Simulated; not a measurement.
Species: LiO, net charge 0, doublet state. SMILES: [Li][O]
Geometry: optimised at B3LYP-D3(BJ)/def2-TZVP.

Property: vertical electron affinity (to the triplet state of charge -1; a negative value means that the extra electron is unbound and the number depends on the basis; each state is the SCF solution reached for its spin), in eV. Correlated levels leave the core frozen; radicals and triplets are spin-unrestricted; no spin-orbit term is included. Non-relativistic. Anions need diffuse functions: plain sets have none, and the def2-D sets add few, on some elements no p functions. CBS(X,Y): correlation extrapolated as X^-3; Hartree-Fock from the larger set.

```
level                              program  vertical electron affinity (eV)
---------------------------------  -------  -------------------------------
SVWN5/def2-TZVPD                   unnamed                                ?
PBE/def2-TZVPD                     unnamed                             0.39
r2SCAN/def2-TZVPD                  unnamed                             0.32
B3LYP/def2-TZVPD                   unnamed                             0.39
wB97X-V/def2-TZVPD                 unnamed                             0.28
wB97X/def2-TZVPD                   unnamed                                ?
CCSD/def2-QZVPPD                   unnamed                             0.32
CCSD/CBS(def2-TZVPPD,def2-QZVPPD)  unnamed                             0.32
CCSD(T)/def2-SVPD                  unnamed                                ?
```

Q: Fill in the missing entries.

A: 
- SVWN5/def2-TZVPD, vertical electron affinity (eV): 0.36
- wB97X/def2-TZVPD, vertical electron affinity (eV): 0.22
- CCSD(T)/def2-SVPD, vertical electron affinity (eV): 0.30
